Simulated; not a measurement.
Values are calculated unless marked as measured or tabulated.
Ionisation ladder of hafnium, from Hf XLV to Hf LXVI. Each ion is in the ground configuration listed by NIST, and IE = E(next ion) - E(this ion). Level of theory: scalar-relativistic Kohn-Sham, PBEsol, spin-polarised, spherical densities, finite nucleus; open shells are filled with parallel spins first (spin-orbit coupling, left out, can overturn this in heavy ions); Fermi nuclear charge, rms radius 5.347 fm (a radial shooting solver on a logarithmic mesh with Libxc functionals).

| species | configuration | IE, Delta-SCF (eV) | -e(HOMO) (eV) | HOMO | IE, NIST (eV) | kind | error (eV) |
|---|---|---|---|---|---|---|---|
| Hf XLV | [Ar] 3d10 | 3764.7 | 3706.0 | 3d | 3741 | theory | +23.7 |
| Hf XLVI | [Ar] 3d9 | 3886.5 | 3827.3 | 3d down | 3858 | theory | +28.5 |
| Hf XLVII | [Ar] 3d8 | 4009.3 | 3949.6 | 3d down | 3984 | theory | +25.3 |
| Hf XLVIII | [Ar] 3d7 | 4133.0 | 4072.9 | 3d down | 4118 | theory | +15.0 |
| Hf XLIX | [Ar] 3d6 | 4257.3 | 4197.0 | 3d down | 4246 | theory | +11.3 |
| Hf L | [Ar] 3d5 | 4418.5 | 4355.8 | 3d up | 4372 | theory | +46.5 |
| Hf LI | [Ar] 3d4 | 4548.3 | 4485.1 | 3d up | 4573 | theory | -24.7 |
| Hf LII | [Ar] 3d3 | 4679.1 | 4615.5 | 3d up | 4703 | theory | -23.9 |
| Hf LIII | [Ar] 3d2 | 4810.7 | 4746.7 | 3d up | 4846 | theory | -35.3 |
| Hf LIV | [Ar] 3d1 | 4942.9 | 4878.7 | 3d up | 4980 | theory | -37.1 |
| Hf LV | [Ar] | 5445.9 | 5390.4 | 3p | 5350 | theory | +95.9 |
| Hf LVI | [Ne] 3s2 3p5 | 5562.1 | 5507.0 | 3p down | 5468 | theory | +94.1 |
| Hf LVII | [Ne] 3s2 3p4 | 5676.4 | 5622.4 | 3p down | 5595 | theory | +81.4 |
| Hf LVIII | [Ne] 3s2 3p3 | 5827.4 | 5770.2 | 3p up | 5713 | theory | +114.4 |
| Hf LIX | [Ne] 3s2 3p2 | 5946.5 | 5889.6 | 3p up | 6149 | theory | -202.5 |
| Hf LX | [Ne] 3s2 3p1 | 6063.4 | 6007.7 | 3p up | 6284 | theory | -220.6 |
| Hf LXI | [Ne] 3s2 | 6562.8 | 6512.3 | 3s | 6545 | theory | +17.8 |
| Hf LXII | [Ne] 3s1 | 6691.0 | 6640.0 | 3s up | 6674 | theory | +17.0 |
| Hf LXIII | [Ne] | 15050.2 | 14896.8 | 2p | 14678 | theory | +372.2 |
| Hf LXIV | [He] 2s2 2p5 | 15368.6 | 15216.3 | 2p down | 14999 | theory | +369.6 |
| Hf LXV | [He] 2s2 2p4 | 15680.8 | 15532.2 | 2p down | 15351 | theory | +329.8 |
| Hf LXVI | [He] 2s2 2p3 | 16105.7 | 15946.1 | 2p up | 15680 | theory | +425.7 |

Reference values: NIST Atomic Spectra Database (exp. = measured, semi-emp. = semi-empirical, theory = theoretical value adopted there). The ionisation energy per charge of the ion left behind rises most, in proportion, at Hf LXIII ([Ne]), from 107.92 to 238.89 eV. Open shells are spherical and high-spin; term and fine-structure splittings are not resolved. Spin-orbit splitting is averaged out at the scalar-relativistic level.

Run times: 23 timed runs behind this needed 0.06 to 0.14 s of wall time each (median 0.11 s), on one thread (processor not recorded).
